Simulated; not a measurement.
Reactions of `BN[SiH2]C`.

Gas-phase electronic energies from the program, PBE0-D4/def2-TZVP geometries. CCSD(T)/CBS adds triple-zeta CCSD(T) − MP2 to the extrapolated MP2 energy (def2 sets, frozen cores). This one scheme is used for every species. DFT in def2-TZVPP. Triplets are unrestricted, without spin–orbit coupling. For Br outer-core shells are correlated without core-valence functions, which leaves a few kJ/mol of doubt a bond. Scalar relativity is left out up to krypton. Each species was taken in one conformer, which may not be the lowest.

| reaction | ωB97X-V (kJ/mol) | PBE-D4 (kJ/mol) | r2SCAN-D4 (kJ/mol) | B2PLYP (kJ/mol) | CCSD(T)/CBS(def2) (kJ/mol) |
| --- | --- | --- | --- | --- | --- |
| `BN[SiH2]C` → `BN[SiH3]` + `[CH2]` (triplet) | 492 | 489 | 463 | 472 | 483 |
| `BN[SiH2]C` + `C#CCOC` → `C#CC(C)OC` + `BN[SiH3]` | 26 | 30 | 30 | 28 | 26 |
| `BN[SiH2]C` → `BN(C)[SiH3]` | 78 | 78 | 83 | 80 | 80 |
| `BN[SiH2]C` → `BNC` + `[SiH2]` | 356 | 343 | 370 | 344 | 352 |
| `BN[SiH2]C` + `O[Si](O)([SiH3])Br` → `CO[Si](O)([SiH3])Br` + `BN[SiH3]` | 94 | 99 | 102 | 97 | 101 |
| `BN[SiH2]C` + H₂ → `BN[SiH3]` + CH₄ | -23 | -18 | -19 | -27 | -20 |
| `BN[SiH2]C` + `O[SiH2]O[Si](O)(O)O` → `BO[Si](O)(O)O` + `C[SiH2]N[SiH2]O` | 68 | 66 | 69 | 68 | 68 |
| `BN[SiH2]C` + `[SiH3]O[SiH](Br)O[SiH3]` → `BN[SiH2][SiH3]` + `CO[SiH](Br)O[SiH3]` | 201 | 181 | 202 | 209 | 211 |
| `BN[SiH2]C` + `[F][Al]([F])[SiH3]` → `C[SiH2][Al]([F])[F]` + `BN[SiH3]` | 9 | 9 | 10 | 9 | 10 |
| `BN[SiH2]C` + CH₃OH → `BN[SiH2]OC` + CH₄ | -106 | -97 | -108 | -111 | -107 |

Largest T1 diagnostic: 0.014, for `[SiH2]`.

Wall-clock times of runs on species here (2 to 14 atoms): PBE-D4/def2-TZVPP single point (22 runs), 0.1 to 8 s each on 2 to 4 threads, plus one NVIDIA H100 GPU for 5 of the runs; PBE0-D4/def2-TZVP vibrational analysis (14 runs), 0.15 s to 3.8 min each on 2 to 4 threads. They ran on various AMD EPYC, Arm Neoverse and Intel Xeon processors (where recorded). Some hosts and some GPUs were shared, and the program was a development build.
